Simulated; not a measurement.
Reactions of CH8ClNSi2, SMILES `NC[SiH2][SiH2]Cl`.

Calculated with an electronic-structure code (gas phase, PBE0-D4/def2-TZVP geometries, no zero-point term in ΔE). CBS: MP2 limit from def2 TZ/QZ plus the TZ coupled-cluster correction, frozen cores. This one scheme is used for every species. Functionals use def2-TZVPP. For Ge outer-core shells are correlated without core-valence functions, which leaves a few kJ/mol of doubt a bond. Scalar relativity is left out up to krypton. One conformer a species, not always the lowest.

```
                                                                           reaction  r2SCAN-D4 (kJ/mol)  CCSD/CBS(def2) (kJ/mol)  CCSD(T)/CBS(def2) (kJ/mol)
                                  `NC[SiH2][SiH2]Cl` + H₂ → `C[SiH2][SiH2]Cl` + NH₃                -117                     -122                        -118
                                           `NC[SiH2][SiH2]Cl` → `CN[SiH]([SiH3])Cl`                 -80                      -80                         -80
                          `NC[SiH2][SiH2]Cl` + `BN=C` → `B[SiH2]CN` + `C=N[SiH2]Cl`                 109                       87                          91
                      `NC[SiH2][SiH2]Cl` + `FB1CN1` → `Cl[SiH2]B1CN1` + `NC[SiH2]F`                 -19                      -29                         -28
               `NC[SiH2][SiH2]Cl` + `[F][ZnH]` → `N[CH2][Zn][F]` + `[SiH3][SiH2]Cl`                  20                       17                          17
`NC[SiH2][SiH2]Cl` + `F[SiH](F)[S][GeH3]` → `NC[SiH2][GeH3]` + `F[SiH](F)S[SiH2]Cl`                 -30                      -30                         -31
                                            `NC[SiH2][SiH2]Cl` → `N[SiH2]C[SiH2]Cl`                -154                     -159                        -158
    `NC[SiH2][SiH2]Cl` + `C=C[SiH2][AlH2]` → `C=C[SiH2][SiH2]Cl` + `NC[SiH2][AlH2]`                   1                        1                           1
                      `NC[SiH2][SiH2]Cl` + `[AlH3]` → `NC[SiH2][AlH2]` + `[SiH3]Cl`                  -1                       -2                          -1
                              `NC[SiH2][SiH2]Cl` + H₂O → `O[SiH2][SiH2]Cl` + CH₃NH₂                 -94                      -93                         -90
```

Largest T1 diagnostic: 0.018, for `[F][ZnH]`.

Wall-clock times of runs on species here (2 to 13 atoms): PBE0-D4/def2-TZVPP single point (26 runs), 0.05 to 8.5 s each on 2 to 4 threads; r2SCAN-D4/def2-TZVPP single point (26 runs), 0.2 to 10 s each on 2 to 4 threads; PBE0-D4/def2-TZVP relaxation (26 runs), 0.15 s to 2.3 min each on 2 to 4 threads; CCSD(T)/def2-TZVPP single point (24 runs), 0.1 s to 11 min each on 2 to 4 threads, plus one NVIDIA H100 GPU for one of the runs; PBE0-D4/def2-TZVP vibrational analysis (21 runs), 0.15 s to 7.8 min each on 2 to 4 threads. They ran on various AMD EPYC, Arm Neoverse and Intel Xeon processors (where recorded). Some hosts and some GPUs were shared, so the times are rough. The program was a development build.
